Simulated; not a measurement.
Ra30+, configuration [Kr] 4d10 4f12.

All-electron calculation, scalar-relativistic Kohn-Sham, SCAN, spin-polarised, spherical densities, finite nucleus; open shells are filled with parallel spins first (spin-orbit coupling, left out, can overturn this in heavy ions); meta-GGA in the generalised Kohn-Sham scheme; Fermi nuclear charge, rms radius 5.7211 fm. Program: a radial shooting solver on a logarithmic mesh with Libxc functionals.

Energy parts (eV):
total: -667854.49
kinetic: 772795.77
electron-nucleus: -1626069.65
Hartree: 196379.81
exchange-correlation: -10960.41

Orbitals (lengths in bohr, moments of r in powers of bohr):
| orbital | occ. | eigenvalue (eV) | <r^4> | <1/r> | <r> |
|---|---|---|---|---|---|
| 1s up | 1 | -105161.8 | 2.476e-07 | 113.5 | 0.01456 |
| 1s down | 1 | -105161.8 | 2.476e-07 | 113.5 | 0.01456 |
| 2s up | 1 | -20102.70 | 0.00003454 | 26.76 | 0.06116 |
| 2s down | 1 | -20102.52 | 0.00003454 | 26.76 | 0.06116 |
| 2p up | 3 | -17085.51 | 0.00003019 | 22.84 | 0.05637 |
| 2p down | 3 | -17085.36 | 0.00003019 | 22.84 | 0.05636 |
| 3s up | 1 | -5667.449 | 0.001215 | 9.912 | 0.1575 |
| 3s down | 1 | -5665.192 | 0.001213 | 9.916 | 0.1574 |
| 3p up | 3 | -4814.924 | 0.001404 | 8.798 | 0.1607 |
| 3p down | 3 | -4812.382 | 0.001402 | 8.802 | 0.1606 |
| 3d up | 5 | -4023.439 | 0.001079 | 8.196 | 0.1460 |
| 3d down | 5 | -4021.247 | 0.001077 | 8.199 | 0.1459 |
| 4s up | 1 | -2032.831 | 0.02365 | 4.364 | 0.3388 |
| 4s down | 1 | -2028.339 | 0.02371 | 4.361 | 0.3390 |
| 4p up | 3 | -1746.934 | 0.03106 | 3.910 | 0.3602 |
| 4p down | 3 | -1742.677 | 0.03115 | 3.906 | 0.3605 |
| 4d up | 5 | -1441.968 | 0.03705 | 3.568 | 0.3701 |
| 4d down | 5 | -1437.707 | 0.03721 | 3.564 | 0.3705 |
| 4f up | 7 | -1118.257 | 0.03736 | 3.268 | 0.3595 |
| 4f down | 5 | -1113.501 | 0.03768 | 3.264 | 0.3601 |

The highest occupied level is 4f down at -1113.5 eV. Summed over all electrons, <r^2> = 5.024 bohr^2, which gives a Langevin (diamagnetic) susceptibility term of -3.98 x 10^-6 cm^3/mol. Spin moment in Bohr magnetons: 2.

Empty levels of this run are not shown, since the potential may be unsettled where no density lies.

Time and hardware: the run behind this took 0.19 s of wall time on one thread (processor not recorded).
